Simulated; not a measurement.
Question: Spin polarisation of the 2p5 shell in Mg3+. Start: [He] 2s2 2p(up 2.5, down 2.5); electrons of 2p are moved from spin down to spin up, other shells keep equal spins. Method: scalar-relativistic Kohn-Sham, BLYP, spin-polarised, spherical densities, finite nucleus; Fermi nuclear charge, rms radius of each element as measured or else 0.836 A^(1/3) + 0.57 fm; computed with a radial shooting solver on a logarithmic mesh with Libxc functionals. Estimate the energy gained and the exchange splitting at a moment of 1 Bohr magnetons.

Answer: At moment 1 the spin-polarisation energy is -0.715 eV and the 2p exchange splitting 2.856 eV, that is 2.856 eV per Bohr magneton; E = -I m^2/4 would give I = 2.860 eV.

Of two timed runs behind this, the shorter needed 0.12 s of wall time and the longer 0.15 s, on one thread (processor not recorded).
